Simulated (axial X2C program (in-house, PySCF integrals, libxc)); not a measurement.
**What spin–orbit coupling does to FlS**

Calculated with an in-house all-electron X2C program for linear molecules (integrals from PySCF). Spin-free means the one-electron spin-free X2C Hamiltonian; two-component (2c) means X2C with spin–orbit coupling and atomic mean-field two-electron Coulomb and Gaunt terms, so the difference of the two also holds small scalar two-electron terms. Basis: Fl dyall-cv3z [14s16p11d8f1g], S dyall-av3z [9s8p3d2f] (cores contracted in-house); Gaussian nuclei, density fitting, unrestricted open shells. Masses: Fl 289 u (mass number), S 31.972 u.

Spin-free state: M_S = 0, Λ = 0 (closed shell); fragments Fl + S.

```csv
level,Re (Å),ωe (cm⁻¹),De (eV),μ (D)
PBE0,2.391,414.2,4.249,-5.38
PBEsol,2.404,399.3,4.979,-4.83
```

Dipoles are positive if S is the positive end.

Two-component determinant lowest at the distance of the search:

Ω = 0 (closed shell); fragments Fl + S.

```
 level  Re (Å)  ωe (cm⁻¹)  De (eV)  μ (D)
  PBE0   2.413      341.2    1.119  -4.04
PBEsol   2.414      345.7    1.829  -3.90
```

Task: From the two tables, how do the constants change at the PBE0 level (2c against spin-free)?

Result: At the PBE0 level Re increases by 0.022 Å and ωe falls by 73.0 cm⁻¹; De is not compared, since the atomic limits differ or miss part of their spin–orbit lowering.

Occupations by symmetry block were frozen at the best pattern of an incomplete PBE0 search. The closed shell is kept restricted, so the energy runs too high when the bond is stretched far. De is counted from the lowest determinant-based energies of the atoms at the same level, without counterpoise correction. A 2c atom that is not at its ground J level misses part of its spin–orbit lowering, and De is too large by that part (0.04 eV or less for light atoms). This holds for PBE0, PBEsol. The functionals have no current-density term, which raises determinants with orbital currents, atoms included.

Time and hardware: 4 timed runs behind this (inputs of 2 atoms) needed 3.5 to 10 s of wall time each, on one thread of Arm Neoverse V2. The hosts were shared, so the times are rough.
